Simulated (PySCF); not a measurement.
Vertical excitation energies

Compound: ZrCpBr3, C₅H₅Br₃Zr (singlet state).
SMILES: `[Br][Zr+]1234([Br])([Br])<-[cH]5[cH]->1[cH]->2[cH-]->3[cH]->45`

The calculation used TDDFT B3LYP/def2-SVPD, vertical, gas phase, core orbitals frozen in the response, def2 core potentials past Kr in PySCF 2.14.0, density-fitted response routines. Isolated species at its PBE0-D3(BJ)/def2-SVP geometry, gas phase. Spin–orbit coupling is left out.

```csv
state,λ (nm),E (eV),f,"main configurations (H = HOMO, L = LUMO)"
S1,309.8,4.00,0.0003,"H→L/L+1 (≥61%), H-1→L/L+1 (≥28%)"
S2,303.7,4.08,0.010,"H→L/L+1 (≥73%), H-1→L/L+1 (≥22%)"
S3,300.3,4.13,0.0096,"H-1→L/L+1 (≥66%), H→L/L+1 (≥27%)"
S4,299.7,4.14,0.0093,"H-1→L/L+1 (≥64%), H→L/L+1 (≥30%)"
S5,281.4,4.41,0.0039,"H→L+2 (75%), H-2→L/L+1 (≥19%)"
S6,280.1,4.43,0.0037,"H-1→L+2 (72%), H-2→L/L+1 (≥21%)"
S7,265.1,4.68,0.061,"H-2→L/L+1 (≥62%), H→L+2 (16%)"
S8,264.7,4.68,0.064,"H-2→L/L+1 (≥61%), H-1→L+2 (18%)"
S9,259.9,4.77,0.0009,H-2→L+2 (98%)
```

Triplets (Tamm–Dancoff): T1 3.82 eV, H-1→L/L+1 (≥47%), H→L/L+1 (≥42%); T2 3.85 eV, H→L/L+1 (≥45%), H-1→L/L+1 (≥44%); T3 3.85 eV, H-1→L/L+1 (≥81%), H→L/L+1 (≥13%); T4 3.87 eV, H→L/L+1 (≥82%), H-1→L/L+1 (≥8%).

The lowest singlet comes at 310 nm (386 kJ/mol) in the ultraviolet; it is dark (f under 0.0005); its leading configuration is HOMO→LUMO/LUMO+1 (≥61%). The strongest level in the table is S7/S8 at 4.68 eV (265 nm, f = 0.125 summed). S3/S4 and S7/S8 lie within about 0.01 eV of each other in each set. For S1 the Löwdin share of zirconium is at most 12% in HOMO and 57% in LUMO (ligand-to-metal charge transfer by this measure); for S7 the Löwdin share of zirconium is at most 2% in HOMO-2 and 57% in LUMO (ligand-to-metal charge transfer by this measure). Of the 9 states listed, 3 reach f = 0.01 and 1 stays under 0.0005. Orbital energies (eV): HOMO-3 -8.59, HOMO-2 -7.95, HOMO-1 -7.59, HOMO -7.57, LUMO -2.52, LUMO+1 -2.51, LUMO+2 -2.13. All these states lie below the vertical ionisation energy of 9.27 eV (ΔSCF). Orbitals of the list HOMO-3 to LUMO+2 that lie within 0.01 eV of each other are written together with a slash and their weights summed (≥ marks a lower bound); for degenerate orbitals outside that list single weights are arbitrary. Only the lowest 10 singlets were computed, as vertical energies without vibronic structure. The highest level found (5.04 eV, f 0.0000 so far) is left out, since the window may have cut off a degenerate partner.

Cost: the TDDFT B3LYP/def2-SVPD run behind this (14 atoms in its input) took 18 min on one thread of Arm Neoverse V2, with a peak memory of 1.6 GiB. The host was shared with other jobs.
